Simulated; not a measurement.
Reaction (ligand exchange at the Si–N bond): `CN([SiH2]F)[SiH2]Cl` + `CCO` → `CCO[SiH2]Cl` + `CN[SiH2]F`

Gas-phase electronic energies from the program, PBE0-D4/def2-TZVP geometries. CBS: MP2 limit from def2 TZ/QZ plus the TZ coupled-cluster correction, frozen cores. Functionals use def2-TZVPP. One conformer a species, not always the lowest.

| species | ωB97X-V energy (Eh) |
| --- | --- |
| `CN([SiH2]F)[SiH2]Cl` | -1236.16243 |
| `CCO` | -155.05506 |
| `CCO[SiH2]Cl` | -905.35852 |
| `CN[SiH2]F` | -485.87552 |

(1) Work out ΔE.

Largest T1 diagnostic among the species: 0.011.

## Answers

(1) ΔE = (-905.35852) + (-485.87552) − (-1236.16243) − (-155.05506) = -0.01655 Eh = -10.4 kcal/mol. CCSD(T)/CBS gives -9.7 kcal/mol.

In def2-TZVPP, CCSD(T) changes the Hartree–Fock value by +4.1 kcal/mol (the triples alone add +0.6 kcal/mol) and MP2 changes it by +4.2 kcal/mol. The D4 term adds +1.8 kcal/mol with B3LYP and +1.0 kcal/mol with PBE0; it sums over pairs of atoms, weighted by their polarisabilities, and B3LYP, whose exchange is more repulsive, gets the larger term.

B3LYP here is the variant with VWN-RPA as its local correlation; programs differ in this.

Wall-clock times of runs on species here: PBE0-D4/def2-TZVP vibrational analysis (3 runs), 63 s to 5.1 min each. They ran on 2 to 4 threads of AMD EPYC 7R13 or Arm Neoverse N1 (where recorded). Some shared hosts; development build.
